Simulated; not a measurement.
Results of a calculation; reference values are marked as such.
Polarisability of the curium ion Cm+, [Rn] 5f7 7s2, at imaginary frequency. Level of theory: scalar-relativistic Kohn-Sham, LB94 model potential, spin-polarised, spherical densities, finite nucleus; open shells are filled with parallel spins first (spin-orbit coupling, left out, can overturn this in heavy ions); Fermi nuclear charge, rms radius 5.8153 fm (a radial shooting solver on a logarithmic mesh with Libxc functionals). Response by self-consistent Sternheimer equations with the Hartree and adiabatic LDA kernel, the relativistic mass of each level held fixed and spin-orbit coupling left out.

| w (hartree) | alpha1(iw) (bohr^3) |
|---|---|
| 0.00266 | 53.59 |
| 0.0143 | 53.40 |
| 0.0360 | 52.37 |
| 0.0697 | 49.33 |
| 0.118 | 43.17 |
| 0.186 | 34.23 |
| 0.280 | 24.71 |
| 0.413 | 16.85 |
| 0.605 | 11.27 |
| 0.892 | 7.475 |
| 1.35 | 4.778 |
| 2.12 | 2.789 |
| 3.59 | 1.389 |
| 6.94 | 0.5232 |
| 17.5 | 0.1165 |

Static values: alpha1 = 53.60 bohr^3 (7.942 angstrom^3; uncoupled 96.41). C6 = 600.2, triple-dipole C9 = 22090 atomic units. One-pole (London) frequency 4 C6 / (3 alpha1^2) = 0.279 hartree, against 0.521 for minus the highest occupied eigenvalue.

The run behind this took 2.6 s of wall time on one thread (processor not recorded).
